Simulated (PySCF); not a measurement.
Isomers of C5H9F2N, one GFN2-xTB conformer each. Single-point energies are computed at PBE0/pcSseg-1 (PySCF, gas phase, no added dispersion term), electronic only.

Question: Rank them by PBE0/pcSseg-1 energy, lowest first (kJ/mol).
A. `[F:1][CH2:2][C@@H:3]1[CH2:4][C@H:5]([F:6])[CH2:7][NH:8]1` with F1–C2–C3–C4 180°, C2–C3–C4–C5 -85°, C3–C4–C5–F6 95°, C4–C5–C7–N8 1°, C5–C7–N8–C3 24°
B. `[CH3:1][N:2]([CH3:3])/[C:4](=[CH:5]/[F:6])[CH2:7][F:8]` with N2–C4–C7–F8 77°

Answer: A (0.0), B (105.9).

As drawn, the lower has an N–H bond, which the higher lacks; the higher has a C=C bond outside aromatic rings, which the lower lacks. GFN2-xTB itself gives, in the same order: 0.0, 87.7. Both levels put the same isomer lowest.

Question: Which frontier levels, dipoles and rotational constants go with these structures?

Answer: 
```tsv
SMILES	HOMO (eV, PBE0/pcSseg-1)	LUMO (eV)	dipole (D)	A, B, C (MHz)
FC[C@@H]1C[C@H](F)CN1	-6.58	1.29	1.53	3261, 1482, 1349
CN(C)/C(=C/F)CF	-5.87	0.40	2.82	2324, 1768, 1068
```

Of two timed runs behind this (PBE0/pcSseg-1 NMR shielding; inputs of 17 atoms), the shorter took 31 s of wall time and the longer 40 s, on one thread of Arm Neoverse N1 or Arm Neoverse V1. The hosts were shared with other jobs, which can slow a run.
